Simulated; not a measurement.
The numbers below are computed, except where a source is named.
Bi IV, configuration [Hg]. Code: a radial shooting solver on a logarithmic mesh with Libxc functionals. Model: Dirac Kohn-Sham, PBE, spin-unpolarised, spherical densities, finite nucleus; Fermi nuclear charge, rms radius 5.5211 fm.

Unscreened Slater integrals over Kohn-Sham orbitals (eV). Large and small components are both included.

integral          value
F0(6s1/2,6s1/2)  12.143
F0(6s1/2,5d5/2)  14.227
G2(6s1/2,5d5/2)  3.1109
F0(6s1/2,5d3/2)  14.319
G2(6s1/2,5d3/2)  2.8455
F0(6s1/2,5p3/2)  14.809
G1(6s1/2,5p3/2)  1.3256
F0(5d5/2,5d5/2)  19.864
F2(5d5/2,5d5/2)  10.427
F4(5d5/2,5d5/2)  6.9828
F0(5d5/2,5d3/2)  20.182
F2(5d5/2,5d3/2)  10.586
G2(5d5/2,5d3/2)  10.567
G4(5d5/2,5d3/2)  7.0806
F0(5d5/2,5p3/2)  21.988
F2(5d5/2,5p3/2)  11.236
G1(5d5/2,5p3/2)  13.853
G3(5d5/2,5p3/2)  8.6361
F0(5d3/2,5d3/2)  20.519
F2(5d3/2,5d3/2)  10.774
F0(5d3/2,5p3/2)  22.442
F2(5d3/2,5p3/2)  11.599
G1(5d3/2,5p3/2)  14.502
G3(5d3/2,5p3/2)  9.0448
F0(5p3/2,5p3/2)  25.106
F2(5p3/2,5p3/2)  13.544

Timing: the run behind this took 0.21 s (wall time) on one thread (processor not recorded).
